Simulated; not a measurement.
A set of 12 reactions (hydrolysis), with CCSD(T)/CBS values in kJ/mol:

| reaction | ΔE |
| --- | --- |
| `S[SiH2][TeH]` + H₂O → `O[SiH2]S` + H₂Te | -33.1 |
| `[O]=[W]([OH])([F])([F])[Cl]` + H₂O → `[O]=[W]([OH])([OH])([F])[F]` + HCl | 15.5 |
| `CB[SiH2]Cl` + H₂O → `CBO` + `[SiH3]Cl` | -162.2 |
| `B[SiH](N)[SiH2]F` + H₂O → `O[SiH2]F` + `B[SiH2]N` | -116.1 |
| `FB(F)[Si](F)(F)F` + H₂O → `OB(F)F` + `F[SiH](F)F` | -162.8 |
| `[OH][Hf]([OH])([OH])[F]` + H₂O → `[OH][Hf]([OH])([OH])[OH]` + H–F | 55.1 |
| `C=C=C([SiH3])[SiH3]` + H₂O → `C=C=C(O)[SiH3]` + SiH₄ | 111.4 |
| `C[N](C)[Ti]([F])([N](C)C)[N](C)C` + H₂O → `C[N](C)[Ti]([OH])([N](C)C)[N](C)C` + H–F | 57.9 |
| `B[O][AlH][CH2]S` + H₂O → `B[O][AlH][OH]` + CH₃SH | -139.3 |
| `FCC([SiH3])Br` + H₂O → `OC([SiH3])Br` + `CF` | 64.3 |
| `BOC(=N)Cl` + H₂O → `N=C(O)Cl` + `BO` | -38.2 |
| `COB(O)S` + H₂O → `COB(O)O` + H₂S | -60.0 |

Isolated molecules relaxed with PBE0-D4/def2-TZVP; ΔE leaves out vibrations. CCSD(T)/CBS is the MP2 limit (def2-TZVPP, def2-QZVPP) plus CCSD(T) − MP2 in def2-TZVPP, frozen cores. This one scheme is used for every species. DFT in def2-TZVPP. B3LYP here is the variant with VWN-RPA as its local correlation; programs differ in this. def2 core potentials past Kr. For Br, Hf, Te, Ti, W outer-core shells are correlated without core-valence functions, which leaves a few kJ/mol of doubt a bond. Scalar relativity is left out up to krypton. Each species was taken in one conformer, which may not be the lowest.

**Question.** Give the mean, mean absolute and largest difference (level minus CCSD(T)/CBS, kJ/mol) for: PBE-D4, B3LYP-D4, ωB97X-V, ωB97M-V, PBE, r2SCAN, B3LYP, HF/def2-TZVPP, MP2/def2-TZVPP, SCS-MP2/def2-TZVPP, CCSD/def2-TZVPP, CCSD(T)/def2-TZVPP, MP2/def2-QZVPP, CCSD/CBS(def2). (Estimate.)

**Answer.** The calculation gave: 
```tsv
level	mean	mean absolute	largest
PBE-D4	2.6	10.5	25.1
B3LYP-D4	-4.3	6.7	-18.1
ωB97X-V	-3.9	6.8	-14.0
ωB97M-V	-4.6	6.5	-10.8
PBE	-0.3	10.0	-22.1
r2SCAN	-4.4	8.1	-16.5
B3LYP	-9.1	12.2	-24.2
HF/def2-TZVPP	-15.5	18.2	-30.7
MP2/def2-TZVPP	-2.3	5.0	-10.2
SCS-MP2/def2-TZVPP	-5.7	6.1	-14.8
CCSD/def2-TZVPP	-5.7	6.1	-13.3
CCSD(T)/def2-TZVPP	-4.0	4.2	-10.1
MP2/def2-QZVPP	0.1	5.1	10.8
CCSD/CBS(def2)	-1.7	2.0	-4.4
```

The largest T1 diagnostic in the set is 0.022, for `C[N](C)[Ti]([OH])([N](C)C)[N](C)C` (customary mark 0.02).

CCSD(T)/CBS is a level of theory with its own doubt, and the functionals carry their triple-zeta basis error, so these figures describe this set and don't rank the functionals.

Wall times of runs on species here (2 to 30 atoms): PBE-D4/def2-TZVPP single point (36 runs), 0.2 to 7 s each on 2 to 11 threads, plus one NVIDIA H100 GPU for 2 of the runs; B97M-V/def2-TZVPP single point (31 runs), 0.45 to 19 s each on 2 to 11 threads, plus one NVIDIA H100 GPU for 2 of the runs; MP2/def2-QZVPP single point (24 runs), 6.5 to 36 s each on 2 to 11 threads, plus one NVIDIA H100 GPU for 3 of the runs; PBE0-D4/def2-TZVP vibrational analysis (29 runs), 0.8 s to 3.9 min each on 2 to 4 threads. They ran on various AMD EPYC, Arm Neoverse and Intel Xeon processors (where recorded). Some hosts and some GPUs were shared, and the program was a development build.
